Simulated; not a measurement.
The same group exchange along the group B, Al, In.

Gas-phase electronic energies from the program, PBE0-D4/def2-TZVP geometries. CCSD(T)/CBS is the MP2 limit (def2-TZVPP, def2-QZVPP) plus CCSD(T) − MP2 in def2-TZVPP, frozen cores. This one scheme is used for every species. Functionals use def2-TZVPP. Elements past krypton have def2 core potentials. For In outer-core shells are correlated without core-valence functions, which leaves a few kJ/mol of doubt a bond. One conformer a species, not always the lowest.

| reaction | r2SCAN-D4 (kJ/mol) | PBE0-D4 (kJ/mol) | PBE-D4 (kJ/mol) |
| --- | --- | --- | --- |
| `COB(O)F` + `CC(F)(F)OCF` → `COB(C)O` + `FCOC(F)(F)F` | 148 | 145 | 142 |
| `C[O][Al]([OH])[F]` + `CC(F)(F)OCF` → `C[O][Al]([CH3])[OH]` + `FCOC(F)(F)F` | 187 | 182 | 179 |
| `C[O][In]([OH])[F]` + `CC(F)(F)OCF` → `C[O][In]([CH3])[OH]` + `FCOC(F)(F)F` | 70 | 65 | 70 |

Question: Give the CCSD(T)/CBS values in the same order. (Estimate.)

Answer: the program gave: 158, 204, 78 kJ/mol.

Largest T1 diagnostic: 0.017, for `C[O][In]([OH])[F]`.

Wall-clock times of runs on species here: CCSD(T)/def2-TZVPP single point (8 runs), 8 s to 13 min each. They ran on 2 to 4 threads of various Arm Neoverse and Intel Xeon processors (where recorded), plus one NVIDIA H100 GPU for one of the runs. Some shared hosts and GPUs; development build.
